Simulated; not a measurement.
The numbers below are computed, except where a source is named.
Exchange energies: the exact (Fock) value of the Kohn-Sham orbitals and density-functional approximations, in hartree. Species: Fr [Rn] 7s1; Be+ [He] 2s1; K4+ [Ne] 3s2 3p3; Li+ [He]. Code: a radial shooting solver on a logarithmic mesh with Libxc functionals. Model: non-relativistic Kohn-Sham, PBE, spin-polarised, spherical densities, point nucleus. Every spin shell is full or empty, so the densities are truly spherical. Functionals are evaluated on that one density, not self-consistently.

functional        Fr       Be+       K4+       Li+
exact       -394.333  -2.49616  -31.1389  -1.63932
LDA          -379.72   -2.1614   -28.735   -1.4115
B88          -394.41   -2.4906   -31.133   -1.6361
PBEsol       -387.31   -2.3574   -30.077   -1.5446
revPBE       -393.14   -2.5001   -31.089   -1.6411
PW91         -394.34   -2.4742   -31.095   -1.6220
PW86         -392.53   -2.5102   -31.270   -1.6474
AM05         -380.43   -2.2359   -29.031   -1.4645
B86b         -394.15   -2.4890   -31.155   -1.6328
EV93         -392.04   -2.6118   -31.469   -1.7154
TPSS         -392.41   -2.5064   -31.190   -1.6452
r2SCAN       -393.43   -2.4957   -31.133   -1.6455
Tao-Mo       -390.90   -2.5101   -31.070   -1.6476
TASK         -387.26   -2.4673   -30.213   -1.6455

Run times: 4 timed runs behind this needed 0.12 to 0.45 s of wall time each, on one thread of Arm Neoverse N1. The hosts were shared with other jobs.
